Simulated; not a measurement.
A set of 12 reactions (substitution), with CCSD(T)/CBS values in kJ/mol:

```csv
reaction,ΔE
`SC1NCO1` + H–F → `FC1NCO1` + H₂S,-9.0
`[CH3][AlH][CH2]CCl` + H–F → `[CH3][AlH][CH2]F` + `CCl`,83.7
`CC1[CH2][AlH][SiH2]1` + `C=C(O)C=N` → `C=C(C=N)OC` + `[CH2]1C[SiH2][AlH]1`,78.7
`C=C(N)CN` + H₂Se → `C=C([SeH])CN` + NH₃,-3.2
`CC(C)=CN` + HCl → `CC(C)=CCl` + NH₃,-3.5
`CCC=S` + `[CH3][Al]([OH])[F]` → `C[O][Al]([CH3])[F]` + `CC=S`,62.6
`BC(C)=N` + H–F → `CC(=N)F` + BH₃,38.4
`CN1BC1F` + `CNB(F)F` → `CN(C)B(F)F` + `FC1BN1`,12.6
`O[SiH2][CH2][GeH2][OH]` + NH₃ → `N[CH2][GeH2][OH]` + `O[SiH3]`,126.9
`C=C=C(O)Cl` + `O[SiH3]` → `C=C=C(Cl)O[SiH3]` + H₂O,-3.0
`O=C(F)C(F)(F)F` + `C[SiH2]O` → `C[SiH2]OC(F)(F)F` + `O=CF`,-38.3
`CN[SiH](N)S` + `[NH2][Al]([F])[F]` → `C[NH][Al]([F])[F]` + `N[SiH](N)S`,5.2
```

Isolated molecules relaxed with PBE0-D4/def2-TZVP; ΔE leaves out vibrations. CCSD(T)/CBS is the MP2 limit (def2-TZVPP, def2-QZVPP) plus CCSD(T) − MP2 in def2-TZVPP, frozen cores. This one scheme is used for every species. DFT in def2-TZVPP. B3LYP here is the variant with VWN-RPA as its local correlation; programs differ in this. For Ge, Se outer-core shells are correlated without core-valence functions, which leaves a few kJ/mol of doubt a bond. Scalar relativity is left out up to krypton. One conformer a species, not always the lowest.

(1) Give the mean, mean absolute and largest difference (level minus CCSD(T)/CBS, kJ/mol) for: PBE-D4, r2SCAN-D4, PBE0-D4, B3LYP-D4, ωB97X-V, ωB97M-V, r2SCAN, PBE0, B3LYP, SCS-MP2/def2-TZVPP, CCSD/def2-TZVPP, CCSD(T)/def2-TZVPP, MP2/def2-QZVPP, CCSD/CBS(def2). (Best estimate.)

The largest T1 diagnostic in the set is 0.016, for `CC=S` (customary mark 0.02).

CCSD(T)/CBS is a level of theory with its own doubt, and the functionals carry their triple-zeta basis error, so these figures describe this set and don't rank the functionals.

Answers

(1) Computed: 
```csv
level,mean,mean absolute,largest
PBE-D4,-0.3,5.1,-11.4
r2SCAN-D4,-1.7,6.1,-14.4
PBE0-D4,-0.5,5.0,10.8
B3LYP-D4,-3.9,6.9,-17.3
ωB97X-V,-5.0,8.6,-22.0
ωB97M-V,-3.2,6.3,-17.0
r2SCAN,-2.0,6.7,-15.3
PBE0,-1.4,7.4,14.0
B3LYP,-5.6,11.6,-27.8
SCS-MP2/def2-TZVPP,-2.3,3.1,-9.3
CCSD/def2-TZVPP,-2.9,5.1,-11.9
CCSD(T)/def2-TZVPP,-1.7,2.8,-7.5
MP2/def2-QZVPP,2.6,4.2,11.3
CCSD/CBS(def2),-1.1,2.3,-4.4
```

Wall times of runs on species here (2 to 14 atoms): PBE-D4/def2-TZVPP single point (43 runs), 0.2 to 9 s each on 2 to 4 threads, plus one NVIDIA H100 GPU for 2 of the runs; wB97X-V/def2-TZVPP single point (43 runs), 0.4 to 25 s each on 2 to 4 threads, plus one NVIDIA H100 GPU for 2 of the runs; wB97M-V/def2-TZVPP single point (43 runs), 0.55 to 32 s each on 2 to 4 threads, plus one NVIDIA H100 GPU for 2 of the runs; PBE0-D4/def2-TZVP vibrational analysis (34 runs), 0.8 s to 9.2 min each on 2 to 4 threads. They ran on various AMD EPYC and Arm Neoverse processors (where recorded). Some hosts and some GPUs were shared with other jobs. The program was a development build.
